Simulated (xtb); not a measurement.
H4Al2Cl4N2, singlet, geometry from GFN2-xTB (such geometries of metal compounds can be far from the true shape); GFN0-xTB (xtb).

Input for xtb:
```
$ xtb mol.xyz --gfn 0 --etemp 3000 --json

# file mol.xyz
12

Al     1.40360769    -0.05099675    -0.00351083
Al    -1.40345705     0.05111296     0.02057478
N      0.05092467     1.39002055     0.04211067
H      0.06737732     2.02949774    -0.75144030
H      0.07950776     1.97980361     0.87298077
Cl     2.36981653    -0.07336495     1.78020033
Cl     2.22593445    -0.09407221    -1.85641160
N     -0.05000619    -1.38931201     0.06192980
H     -0.08038873    -2.03953521    -0.72242445
H     -0.06384576    -1.96772137     0.90113016
Cl    -2.33802841     0.09788747     1.82059530
Cl    -2.25837189     0.06904878    -1.81793466
```

What the program printed (banner, timings and long lists left out):

```
   ID    Z sym.   atoms
    1   13 Al     1, 2
    2    7 N      3, 8
    3    1 H      4, 5, 9, 10
    4   17 Cl     6, 7, 11, 12

           -------------------------------------------------
          |                Calculation Setup                |
           -------------------------------------------------

           -------------------------------------------------
          |                 G F N 0 - x T B                 |
           -------------------------------------------------

          ...................................................
          :                      SETUP                      :
          :.................................................:
          :  # basis functions                  76          :
          :  # atomic orbitals                  70          :
          :  # shells                           30          :
          :  # electrons                        48          :
          :  electronic temp.         3000.0000000     K    :
          :  accuracy                    1.0000000          :
          :  -> integral cutoff          0.2500000E+02      :
          :  -> integral neglect         0.1000000E-07      :
          ...................................................

         :::::::::::::::::::::::::::::::::::::::::::::::::::::
         ::                     SUMMARY                     ::
         :::::::::::::::::::::::::::::::::::::::::::::::::::::
         :: total energy             -28.030361815929 Eh    ::
         :: gradient norm              0.041964710247 Eh/a0 ::
         :: HOMO-LUMO gap              6.570278273690 eV    ::
         ::.................................................::
         :: H0 energy                -27.972598021042 Eh    ::
         :: repulsion energy           0.137546695494 Eh    ::
         :: electrostat energy        -0.189133786882 Eh    ::
         :: -> Gsolv                   0.000000000000 Eh    ::
         ::    -> Gsasa                0.000000000000 Eh    ::
         ::    -> Gshift               0.000000000000 Eh    ::
         :: dispersion energy         -0.006176703499 Eh    ::
         :: short-range corr.          0.000000000000 Eh    ::
         :: add. restraining           0.000000000000 Eh    ::
         :: total charge               0.000000000000 e     ::
         :::::::::::::::::::::::::::::::::::::::::::::::::::::

           -------------------------------------------------
          |                Property Printout                |
           -------------------------------------------------

    * Orbital Energies and Occupations

         #    Occupation            Energy/Eh            Energy/eV
      -------------------------------------------------------------
         1        2.0000           -0.9908698             -26.9629
       ...           ...                  ...                  ...
        12        2.0000           -0.4828169             -13.1381
        13        2.0000           -0.4824414             -13.1279
        14        2.0000           -0.4673108             -12.7162
        15        2.0000           -0.4654364             -12.6652
        16        2.0000           -0.4646535             -12.6439
        17        2.0000           -0.4645459             -12.6409
        18        2.0000           -0.4607818             -12.5385
        19        2.0000           -0.4567499             -12.4288
        20        2.0000           -0.4553597             -12.3910
        21        2.0000           -0.4517865             -12.2937
        22        2.0000           -0.4513601             -12.2821
        23        2.0000           -0.4452533             -12.1160
        24        2.0000           -0.4427055             -12.0466 (HOMO)
        25        0.0000           -0.2012522              -5.4764 (LUMO)
        26        0.0000           -0.2008693              -5.4659
        27        0.0000           -0.1718027              -4.6750
        28                         -0.1579926              -4.2992
        29                         -0.1441181              -3.9217
        30                         -0.1393303              -3.7914
        31                         -0.1092271              -2.9722
        32                         -0.0980488              -2.6680
        33                         -0.0867374              -2.3602
        34                         -0.0814085              -2.2152
        35                         -0.0735086              -2.0003
       ...                                ...                  ...
        70                          3.5819975              97.4711
      -------------------------------------------------------------
                  HL-Gap            0.2414533 Eh            6.5703 eV
             Fermi-level            0.0000000 Eh            0.0000 eV

     #   Z          covCN         q      C6AA      α(0)
     1  13 Al       3.828     0.436   135.237    22.645
     2  13 Al       3.828     0.436   135.237    22.645
     3   7 N        3.259    -0.831    42.685     9.783
     4   1 H        0.860     0.355     0.570     1.183
     5   1 H        0.860     0.355     0.570     1.183
     6  17 Cl       0.769    -0.159   101.989    15.436
     7  17 Cl       0.769    -0.156   101.916    15.431
     8   7 N        3.259    -0.831    42.685     9.783
     9   1 H        0.860     0.355     0.570     1.183
    10   1 H        0.860     0.355     0.570     1.183
    11  17 Cl       0.769    -0.159   101.989    15.436
    12  17 Cl       0.769    -0.156   101.916    15.431

 Mol. C6AA /au·bohr⁶  :       6264.864974
 Mol. C8AA /au·bohr⁸  :     308913.620476
 Mol. α(0) /au        :        131.321225

Wiberg/Mayer (AO) data.
largest (>0.10) Wiberg bond orders for each atom

 ---------------------------------------------------------------------------
     #   Z sym  total        # sym  WBO       # sym  WBO       # sym  WBO
 ---------------------------------------------------------------------------
     1  13 Al   2.657 --     7 Cl   0.874     6 Cl   0.869     8 N    0.448
                             3 N    0.448
     2  13 Al   2.657 --    12 Cl   0.874    11 Cl   0.869     3 N    0.448
                             8 N    0.448
     3   7 N    2.908 --     4 H    0.951     5 H    0.951     2 Al   0.448
                             1 Al   0.448
     4   1 H    0.970 --     3 N    0.951
     5   1 H    0.970 --     3 N    0.951
     6  17 Cl   0.916 --     1 Al   0.869
     7  17 Cl   0.919 --     1 Al   0.874
     8   7 N    2.908 --     9 H    0.951    10 H    0.951     1 Al   0.448
                             2 Al   0.448
     9   1 H    0.970 --     8 N    0.951
    10   1 H    0.970 --     8 N    0.951
    11  17 Cl   0.916 --     2 Al   0.869
    12  17 Cl   0.919 --     2 Al   0.874
 ---------------------------------------------------------------------------

Topologies differ in total number of bonds
Writing topology from bond orders to xtbtopo.mol

 dipole moment from electron density (au)
     X       Y       Z
   0.0008   0.0006   0.0897  total (Debye):    0.228

           -------------------------------------------------
          | TOTAL ENERGY              -28.030361815929 Eh   |
          | GRADIENT NORM               0.041964710247 Eh/α |
          | HOMO-LUMO GAP               6.570278273690 eV   |
           -------------------------------------------------

normal termination of xtb
```
